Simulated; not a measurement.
Reaction (ligand exchange at a B–N bond): `NB1CO1` + H₂S → `SB1CO1` + NH₃

Isolated molecules relaxed with PBE0-D4/def2-TZVP; ΔE leaves out vibrations. CBS: MP2 limit from def2 TZ/QZ plus the TZ coupled-cluster correction, frozen cores. This one scheme is used for every species. DFT in def2-TZVPP. B3LYP here is the variant with VWN-RPA as its local correlation; programs differ in this. Each species was taken in one conformer, which may not be the lowest.

| level | ΔE (kcal/mol) | difference from CCSD(T)/CBS |
| --- | --- | --- |
| LDA (SPW92) | 9.3 | 1.6 |
| BLYP-D4 | 8.1 | 0.4 |
| r2SCAN-D4 | 7.5 | -0.2 |
| B97M-V | 7.2 | -0.5 |
| PBE0-D4 | 7.8 | 0.1 |
| B3LYP-D4 | 8.9 | 1.2 |
| r2SCAN0-D4 | 8.4 | 0.7 |
| ωB97X-V | 8.5 | 0.8 |
| r2SCAN | 7.6 | -0.1 |
| B3LYP | 9.4 | 1.7 |
| BHLYP | 10.5 | 2.8 |
| CAM-B3LYP | 10.5 | 2.8 |
| HF/def2-SVP | 13.0 | 5.3 |
| MP2/def2-SVP | 9.2 | 1.5 |
| SCS-MP2/def2-TZVPP | 7.8 | 0.1 |
| CCSD(T)/def2-TZVPP | 7.8 | 0.1 |
| CCSD(T)/CBS | 7.7 | 0 |

Largest T1 diagnostic among the species: 0.015.

In def2-TZVPP, CCSD(T) changes the Hartree–Fock value by −3.6 kcal/mol (the triples alone add −0.9 kcal/mol) and MP2 changes it by −4.3 kcal/mol. At CCSD(T), def2-SVP lies +1.8 kcal/mol from the extrapolated value and def2-TZVPP +0.1 kcal/mol. Leaving LDA and LC-ωPBE aside and taking each functional with its dispersion term where it has one, the values, not all of them listed here, spread over 3.9 kcal/mol, from revPBE-D4 to CAM-B3LYP-D4. LDA lies +2.2 kcal/mol from PBE without D4.

CCSD(T)/CBS has its own doubt, a few kJ/mol and more with outer-core shells, so smaller differences from it don't rank the levels.

Wall times of runs on species here (3 to 8 atoms): CCSD(T)/def2-SVP single point (4 runs), 0.15 to 1.9 s each; PBE-D4/def2-TZVPP single point (4 runs), 0.2 to 2 s each; r2SCAN-D4/def2-TZVPP single point (4 runs), 0.45 to 3.8 s each; PBE0-D4/def2-TZVP vibrational analysis (4 runs), 2.9 to 77 s each. They ran on 2 threads of various AMD EPYC and Arm Neoverse processors (where recorded). Some hosts were shared with other jobs. The program was a development build.
